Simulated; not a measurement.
Species: C5H13O, net charge 1, singlet state. It need not be the lowest isomer of its formula. 
Geometry from a B3LYP-D3(BJ)/def2-TZVP optimisation:
SMILES: CCC[C@H](C)[OH2+]
```xyz
19

C     -2.7458    -0.6241    -0.4462
C     -1.5517     0.0344     0.2380
C     -0.2618    -0.1543    -0.5631
C      0.9482     0.5562    -0.0308
C      2.2319     0.4075    -0.7901
O      1.1848    -0.0768     1.4451
H     -2.5936    -1.6987    -0.5649
H     -3.6524    -0.4801     0.1400
H     -2.9173    -0.1978    -1.4362
H     -1.4343    -0.3774     1.2440
H     -1.7384     1.1045     0.3640
H     -0.3964     0.2495    -1.5731
H     -0.0316    -1.2165    -0.7109
H      0.7356     1.5794     0.2718
H      3.0750     0.8780    -0.2820
H      2.1096     0.9244    -1.7448
H      2.4618    -0.6366    -1.0058
H      2.0160     0.2186     1.8587
H      1.1624    -1.0511     1.4311
```
Charge +1, spin multiplicity 1.

Total electronic energies in hartree. Correlated levels leave the core frozen unless marked. Spin-orbit coupling is left out. Non-relativistic. Basis-set limits of correlation are two-point, X^-3; Hartree-Fock from the larger set. [CCSD(T)-MP2]/basis is that difference in the basis named.

```tsv
level	program	energy (Eh)
HF/cc-pVTZ	unnamed code	-271.61518
PBE0/def2-TZVP	unnamed code	(withheld)
PBE0/def2-QZVPP	unnamed code	-273.09978
LC-wPBE-D4/def2-TZVPD	unnamed code + dftd4	(withheld)
MP2/cc-pVTZ	unnamed code	-272.73257
RI-MP2/cc-pVTZ	unnamed code	-272.73220
SCS-MP2/6-31G	unnamed code	-271.98438
CCSD/cc-pwCVTZ	unnamed code	-272.80916
RI-MP2/CBS(cc-pVTZ,cc-pVQZ)+[CCSD(T)-MP2]/cc-pVTZ	unnamed code	-272.9820
```

Problem. Complete the blanks.

Solution. 
- PBE0/def2-TZVP, energy (Eh): -273.07813
- LC-wPBE-D4/def2-TZVPD, energy (Eh): -273.26026
